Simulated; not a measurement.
Isoelectronic series with 1 electrons, all held in the configuration 1s1, which need not be the ground one along the series. Calculated with a radial shooting solver on a logarithmic mesh with Libxc functionals: scalar-relativistic Kohn-Sham, r2SCAN, spin-unpolarised, spherical densities, finite nucleus; meta-GGA in the generalised Kohn-Sham scheme; Fermi nuclear charge, rms radius of each element as measured or else 0.836 A^(1/3) + 0.57 fm. Total energies (hartree) and mean radii <r> (bohr) (* marks an orbital that is empty in some or all of the ions):

[
 {"ion": "Am94+", "E (hartree)": "-5228.3940", "2s*": "0.05200", "1s": "0.01289"},
 {"ion": "Bk96+", "E (hartree)": "-5495.3360", "2s*": "0.05037", "1s": "0.01248"},
 {"ion": "Es98+", "E (hartree)": "-5772.7713", "2s*": "0.04879", "1s": "0.01208"},
 {"ion": "Md100+", "E (hartree)": "-6061.5749", "2s*": "0.04726", "1s": "0.01170"},
 {"ion": "Lr102+", "E (hartree)": "-6362.3636", "2s*": "0.04577", "1s": "0.01132"},
 {"ion": "Db104+", "E (hartree)": "-6676.1541", "2s*": "0.04431", "1s": "0.01095"},
 {"ion": "Bh106+", "E (hartree)": "-7003.6016", "2s*": "0.04289", "1s": "0.01059"},
 {"ion": "Mt108+", "E (hartree)": "-7345.3355", "2s*": "0.04150", "1s": "0.01023"},
 {"ion": "Rg110+", "E (hartree)": "-7702.6918", "2s*": "0.04014", "1s": "0.009887"}
]

Timing: 9 timed runs behind this needed 0.02 s of wall time each, on one thread (processor not recorded).
